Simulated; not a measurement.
Values are calculated unless marked as measured or tabulated.
Pu88+, 6 electrons, occupied as [He] 2s2 2p2 (the NIST ground configuration). Code: a radial shooting solver on a logarithmic mesh with Libxc functionals. Model: Dirac Kohn-Sham, BLYP, spin-unpolarised, spherical densities, point nucleus; open shells are shared between the two j in proportion to 2j + 1.

Normalised radial functions P(r) = r R(r) (large component), r in bohr:

```
   r/bohr * 2p3/2 (the largest magnitude, 4.17, reaches the edge; | marks zero)
 0.000534 *
0.0006575 *
 0.000816 *
 0.001005 *
 0.001247 *
 0.001535 |*
 0.001905 |*
 0.002346 | *
 0.002911 | *
 0.003585 |  *
 0.004413 |   *
 0.005477 |     *
 0.006744 |        *
  0.00837 |           *
  0.01031 |                *
  0.01279 |                      *
  0.01575 |                            *
  0.01954 |                                    *
  0.02406 |                                           *
  0.02963 |                                                  *
  0.03677 |                                                      *
  0.04527 |                                                      *
  0.05618 |                                                 *
  0.06917 |                                        *
  0.08585 |                            *
   0.1057 |                 *
   0.1312 |       *
   0.1615 |  *
   0.1989 |*
   0.2468 *
   0.3039 *
   0.3771 *
```

2p3/2: eigenvalue -28156 eV, 0 radial nodes, <r> = 0.0524 bohr, 90 % of the charge inside 0.0848 bohr.

Timing: the calculation behind this took 0.05 s of wall time on one thread (processor not recorded).
